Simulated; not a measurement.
Values are calculated unless marked as measured or tabulated.
Problem. Ionisation of Ra+, [Rn] 7s1, to Ra2+, [Rn], under several functionals. Scalar-relativistic Kohn-Sham, spin-polarised, spherical densities, finite nucleus; open shells are filled with parallel spins first (spin-orbit coupling, left out, can overturn this in heavy ions); a radial shooting solver on a logarithmic mesh with Libxc functionals. The NIST Atomic Spectra Database gives 10.147 eV (measured). Rank these functionals by the error of their Delta-SCF ionisation energy: LDA (Slater exchange, Perdew-Wang correlation); LDA (Slater exchange, VWN5 correlation); exchange-only B88; XLYP; HCTH/407.

Solution. From best to worst: HCTH/407 10.118 eV (-0.029); XLYP 10.349 eV (+0.202); exchange-only B88 9.873 eV (-0.274); LDA (Slater exchange, Perdew-Wang correlation) 10.490 eV (+0.342); LDA (Slater exchange, VWN5 correlation) 10.493 eV (+0.346).

Cost: 10 timed runs behind this took 0.38 to 0.57 s of wall time each (median 0.41 s), on one thread of Arm Neoverse N1. The hosts were shared with other jobs, which can slow a run.
